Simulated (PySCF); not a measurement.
Working out the ionisation energy of Po⁺

Po⁺ [Xe] 4f14 5d10 6s2 6p3 (4S) → Po²⁺ [Xe] 4f14 5d10 6s2 6p2 (3P). Calculation: PySCF 2.14, in aug-cc-pVTZ-PP with one added diffuse shell each of d, f type with ECP60MDF (6s5p5d3f, 67 functions); a scalar-relativistic core potential. Frozen: 5s2 5p6 5d10. Energies in hartree (1 hartree = 27.21139 eV):

```json
{"part": "UHF", "Po⁺ (lower)": "-236.459133", "Po²⁺ (upper)": "-235.816985"}
{"part": "CCSD correlation", "Po⁺ (lower)": "-0.061271", "Po²⁺ (upper)": "-0.047968"}
{"part": "(T)", "Po⁺ (lower)": "-0.001497", "Po²⁺ (upper)": "-0.000791"}
```

Task: What does Hartree-Fock give?

Result: (-235.816985) − (-236.459133) = 0.642148 hartree = 17.474 eV.

Task: What do CCSD and CCSD(T) give?

Result: The CCSD correlation energies differ by 0.013303 hartree = 0.362 eV and the triples by 0.000706 hartree = 0.019 eV, so CCSD gives 17.836 eV and CCSD(T) 17.855 eV.

Reference: 19.3 ± 1.7 eV (semi-empirical (NIST evaluation); NIST Atomic Spectra Database, ionization energies), between the lowest levels; spin-orbit coupling is absent from the calculation.

What remains against the reference includes basis incompleteness, the frozen core and higher excitations.
